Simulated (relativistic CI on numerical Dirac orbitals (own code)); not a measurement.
Line list: Electric-dipole lines, Ts XLVIII

Computed by Dirac-Coulomb-Breit CI, separate exchange-only KLI orbitals for each configuration, QED by a radiative potential, unscaled Slater integrals (own radial code, finite nucleus).

CI space (outside the closed core [Kr] 4d10 4f14): 5s²5p⁶5d², 5s²5p⁶5d5f, 5s²5p⁵5d³, 5s²5p⁶5d5g, 5s²5p⁶5d6s, 5s²5p⁵5d²5f, 5s5p⁶5d³, 5s²5p⁶5f6s, 5s²5p⁵5d²5g, 5s²5p⁶5d6p, 5s²5p⁶5f5g, 5s5p⁶5d²5f, 5s²5p⁵5d²6s, 5s²5p⁶5d6d, 5s5p⁶5d²5g, 5s²5p⁶5d6f, 5s²5p⁵5d²6p, 5s²5p⁶5d7s, 5s²5p⁶5d6g, 5s²5p⁶5d7p, 5s5p⁶5d5f6s, 5s²5p⁶5f², 5s²5p⁵5f³, 5s²5p⁶5g², 5s²5p⁵5f5g², 5s²5p⁶6s², 5s²5p⁵5f6s², 5p⁶5d⁴, 5p⁵5d⁵, 5p⁵5d⁴5f, 5s²5p⁶5g6s, 5s²5p⁵5f5g6s. Double excitations out of closed p, d and f shells are left out; levels of such configurations are missing from the list, as are those of other unlisted configurations, and high levels can miss mixing partners. These lack a partner that the ground configuration has and come out too high: 5s²5p⁵5d²5g, 5s5p⁶5d²5f, 5s²5p⁵5d²6s, 5s5p⁶5d²5g, 5s²5p⁵5d²6p.

```
λ vac (nm)                Lower                   Upper   A (s⁻¹)  log gf  S velocity/length
    2.1392    5s²5p⁶5d² ³F2 [1]  5s²5p⁵5d²6s ³G°3 [336]  7.80e+12    0.57               0.88
    2.2222    5s²5p⁶5d² ³F2 [1]    5s²5p⁵5d³ ³D°1 [294]  1.55e+13    0.54               0.88
    2.2834    5s²5p⁶5d² ³F2 [1]    5s²5p⁵5d³ ³F°2 [237]  1.06e+13    0.62               0.88
    4.0184    5s²5p⁶5d² ³F2 [1]    5s²5p⁶5d5f ³G°3 [61]  6.53e+12    1.04               0.88
    4.0872    5s²5p⁶5d² ³F3 [3]    5s²5p⁶5d5f ³F°3 [86]  2.57e+12    0.65               0.87
    4.0930    5s²5p⁶5d² ³F3 [3]    5s²5p⁶5d5f ³G°4 [85]  3.31e+12    0.87               0.90
    4.1112    5s²5p⁶5d² ³P0 [2]    5s²5p⁶5d5f ³D°1 [63]  4.49e+12    0.53               0.89
    4.1121    5s²5p⁶5d² ³P2 [4]    5s²5p⁶5d5f ³D°2 [89]  3.43e+12    0.64               0.88
    4.1155  5s²5p⁵5d³ ³H°6 [23]   5s²5p⁵5d²5f ³I7 [233]  4.03e+12    1.19               0.87
    4.1212    5s²5p⁶5d² ¹G4 [6]    5s²5p⁶5d5f ¹H°5 [91]  5.13e+12    1.16               0.92
    4.1343  5s²5p⁵5d³ ³F°3 [13]   5s²5p⁵5d²5f ³G4 [136]  4.14e+12    0.98               0.92
    4.1358    5s²5p⁶5d² ³P2 [4]    5s²5p⁶5d5f ³F°3 [86]  2.99e+12    0.73               0.88
    4.1547  5s²5p⁵5d³ ³I°7 [47]   5s²5p⁵5d²5f ³K8 [384]  4.73e+12    1.32               0.85
    4.2024    5s²5p⁶5d² ³F2 [1]    5s²5p⁶5d5f ³F°2 [49]  3.43e+12    0.66               0.89
    4.6105    5s²5p⁶5d² ³F4 [7]     5s²5p⁵5d³ ³F°4 [97]  4.18e+12    1.08               0.81
    4.6139    5s²5p⁶5d² ¹D2 [8]   5s²5p⁶5d5f ¹F°3 [100]  3.57e+12    0.90               0.83
    4.6339    5s²5p⁶5d² ³F4 [7]    5s²5p⁶5d5f ³G°5 [96]  3.57e+12    1.10               0.93
    4.6391    5s²5p⁶5d² ¹G4 [6]     5s²5p⁵5d³ ¹F°3 [77]  2.59e+12    0.77               0.88
    4.6615    5s²5p⁶5d² ³F4 [7]     5s²5p⁵5d³ ³D°3 [95]  2.67e+12    0.78               0.89
    4.7158    5s²5p⁶5d² ¹G4 [6]     5s²5p⁵5d³ ¹G°4 [74]  2.56e+12    0.88               0.75
```

Terms are leading LS components. Brackets give the number of a level in order of energy, since labels repeat. The list gives strong lines, with weight on those to low levels, among the lowest 400 of 6094 levels, so that lines to higher ones, which can be the strongest, are missing. Levels whose partners in the same complex of configurations lie outside the list can be far off, and so can their lines. Rates are taken at the computed energies, electric ones in the length gauge. A velocity-to-length ratio far from 1 marks an uncertain rate.

At this charge energies of transitions that change n are usually good to better than 1 %, and those within a shell (Δn = 0) to a few per cent.

LS names give the leading component of a level, which can be under half, so a name can repeat, a term be missing and a line seem to break the LS rules.

The run behind this took 10 s on one thread of Arm Neoverse V2. The host was shared with other jobs.
